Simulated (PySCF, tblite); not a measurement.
Isomers of C4H14OSSi2. Calculated harmonic vibrations of the isolated species, GFN2-xTB (tblite), most abundant isotopes, no scaling. The method is semi-empirical: single wavenumbers can be off by several per cent or more. Modes of hydrogen on silicon and sulfur can be 10 to 20 % off. One conformer each.

Electronic energies: PBE0/pcSseg-1 single points on the GFN2-xTB geometries (PySCF, gas phase).

```tsv
SMILES	electronic energy, lowest = 0 (kJ/mol)
CC(C)C[Si@@H](O)[SiH2]S	3.6
CC(C)[C@@H]([SiH3])O[SiH2]S	88.2
CCCC[Si@@H](O)[SiH2]S	0.0
```

**Question.** How do GFN2-xTB zero-point energies change the relative energies?

**Answer.** 
```tsv
SMILES	ZPE (kJ/mol)	of it from modes above 1550 cm⁻¹	electronic (kJ/mol)	with ZPE, lowest = 0 (kJ/mol)	lowest mode (cm⁻¹)	rings
CCCC[Si@@H](O)[SiH2]S	443.2	237.7	0.0	0.0	16	0
CC(C)C[Si@@H](O)[SiH2]S	443.0	237.5	3.6	3.4	30	0
CC(C)[C@@H]([SiH3])O[SiH2]S	432.4	226.4	88.2	77.4	29	0
```

The zero-point energies span 10.8 kJ/mol, from `CC(C)[C@@H]([SiH3])O[SiH2]S` to `CCCC[Si@@H](O)[SiH2]S`. The order is unchanged.

**Question.** And how do the electronic energies of GFN2-xTB itself compare?

**Answer.** `CCCC[Si@@H](O)[SiH2]S` 56.9; `CC(C)C[Si@@H](O)[SiH2]S` 38.4; `CC(C)[C@@H]([SiH3])O[SiH2]S` 0.0 kJ/mol, lowest = 0. Against the energies above, taken from the same isomer `CCCC[Si@@H](O)[SiH2]S`, the largest difference is 145.1 kJ/mol.

Wall time of the runs with 22 atoms in the input: PBE0/pcSseg-1 NMR shielding in PySCF (3 runs), 92 to 98 s each. They ran on one thread of Arm Neoverse N1. Each time covers all that its run computed. The hosts were shared, so the times are rough.
